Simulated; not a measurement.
C2H8OSSi can be A, `C[SiH](S)CO`, or B, `CSC(O)[SiH3]`.

Calculated with an electronic-structure code (gas phase, PBE0-D4/def2-TZVP geometries, no zero-point term in ΔE). CCSD(T)/CBS is the MP2 limit (def2-TZVPP, def2-QZVPP) plus CCSD(T) − MP2 in def2-TZVPP, frozen cores. Functionals use def2-TZVPP. B3LYP here is the variant with VWN-RPA as its local correlation; programs differ in this. Each species was taken in one conformer, which may not be the lowest.

(1) Which isomer does CCSD(T)/CBS put lower? Give the gap. (An estimate is asked.)

(2) Give E(B) − E(A) in kcal/mol with HF/def2-TZVPP, MP2/def2-TZVPP, CCSD(T)/def2-TZVPP, B2PLYP, B3LYP-D4, ωB97M-V, PBE-D4. (Best estimate.)

Largest T1 diagnostic: 0.012.

## Answers

(1) The calculation gave: A, by 37.6 kcal/mol.

(2) Computed: HF/def2-TZVPP 37.6, MP2/def2-TZVPP 38.2, CCSD(T)/def2-TZVPP 37.6, B2PLYP 37.5, B3LYP-D4 37.2, ωB97M-V 38.2, PBE-D4 37.1. None reverses the order clearly.

From PBE to PBE0 (25 % exact exchange), in def2-TZVPP and without D4, E(B) − E(A) moves by +1.2 kcal/mol.

Wall-clock times of runs on species here (13 atoms): PBE-D4/def2-TZVPP single point (2 runs), 2.6 to 3.3 s each; CCSD(T)/def2-TZVPP single point (2 runs), 3.7 to 4.8 min each. They ran on 4 threads of Arm Neoverse V1 or Arm Neoverse V2. The hosts were shared with other jobs. The program was a development build.
